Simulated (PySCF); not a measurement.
Si(GeH3)(H)2(OMe) (CH8GeOSi), SMILES CO[SiH2][GeH3].

Coordinates come from a PBE0-D3(BJ)/def2-SVP optimisation. The structure was generated by enumeration, and PubChem lists no compound with its InChIKey, so it may never have been made. The values are those of a single conformer.

Two levels are set side by side: PBE/def2-TZVP (PySCF) and M06-2X/def2-TZVP (PySCF). Same geometry, gas phase. Differences are taken from unrounded values.

```json
[
 {"quantity": "orbital gap (eV)", "PBE": "5.31"},
 {"quantity": "highest occupied level (eV)", "PBE": "-6.35"},
 {"quantity": "lowest empty level (eV)", "PBE": "-1.04"},
 {"quantity": "dipole moment (D)", "PBE": "0.90"},
 {"quantity": "mean polarisability (bohr³)", "PBE": "79.4"}
]
```

Q: These are the PBE values. What does M06-2X give? (The exact figures need the calculation; the answer reports its results.)

A: 
| quantity | M06-2X | PBE minus M06-2X |
|---|---|---|
| orbital gap (eV) | 9.31 | -4.00 |
| highest occupied level (eV) | -8.75 | 2.41 |
| lowest empty level (eV) | 0.55 | -1.59 |
| dipole moment (D) | 0.93 | -0.03 |
| mean polarisability (bohr³) | 75.8 | 3.6 |

Without exact exchange PBE keeps part of each electron's self-repulsion, which lifts occupied levels and narrows the gap. PBE's more diffuse valence density responds more strongly to a field. Differences between two approximate levels are no errors against the true value.

Rough cost on one machine, each run with all the roots and properties that it gave: M06-2X against PBE about 3 times.
